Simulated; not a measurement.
Values are calculated unless marked as measured or tabulated.
Am38+, 57 electrons, occupied as [Kr] 4d10 4f11.

Code: a radial shooting solver on a logarithmic mesh with Libxc functionals. Model: scalar-relativistic Kohn-Sham, r2SCAN, spin-polarised, spherical densities, finite nucleus; open shells are filled with parallel spins first (spin-orbit coupling, left out, can overturn this in heavy ions); meta-GGA in the generalised Kohn-Sham scheme; Fermi nuclear charge, rms radius 5.9048 fm.

Energy parts (hartree):
| part | energy |
|---|---|
| total | -29599.0451 |
| kinetic | 35373.2079 |
| electron-nucleus | -72460.6342 |
| Hartree | 7934.9463 |
| exchange-correlation | -446.5651 |

Orbitals (lengths in bohr, moments of r in powers of bohr):
| orbital | occ. | eigenvalue (hartree) | <1/r> |
|---|---|---|---|
| 1s down | 1 | -4663.998 | 130.0 |
| 1s up | 1 | -4663.998 | 130.0 |
| 2s up | 1 | -924.7027 | 30.70 |
| 2s down | 1 | -924.6994 | 30.70 |
| 2p up | 3 | -768.6617 | 25.18 |
| 2p down | 3 | -768.6573 | 25.18 |
| 3s up | 1 | -272.6797 | 11.32 |
| 3s down | 1 | -272.4663 | 11.33 |
| 3p up | 3 | -229.4700 | 9.778 |
| 3p down | 3 | -229.2416 | 9.785 |
| 3d up | 5 | -193.8134 | 9.027 |
| 3d down | 5 | -193.6388 | 9.033 |
| 4s up | 1 | -104.7273 | 5.051 |
| 4s down | 1 | -104.4359 | 5.043 |
| 4p up | 3 | -90.16084 | 4.453 |
| 4p down | 3 | -89.89564 | 4.445 |
| 4d up | 5 | -76.28170 | 4.068 |
| 4d down | 5 | -76.01261 | 4.060 |
| 4f up | 7 | -62.29767 | 3.773 |
| 4f down | 4 | -61.97593 | 3.767 |

The highest occupied level is 4f down at -1686.5 eV. The density falls to 0.001 e/bohr^3 at r = 1.00 bohr. The electron density at the nucleus is 8.732e+06 e/bohr^3 (large components only).

The run behind this took 0.19 s of wall time on one thread (processor not recorded).
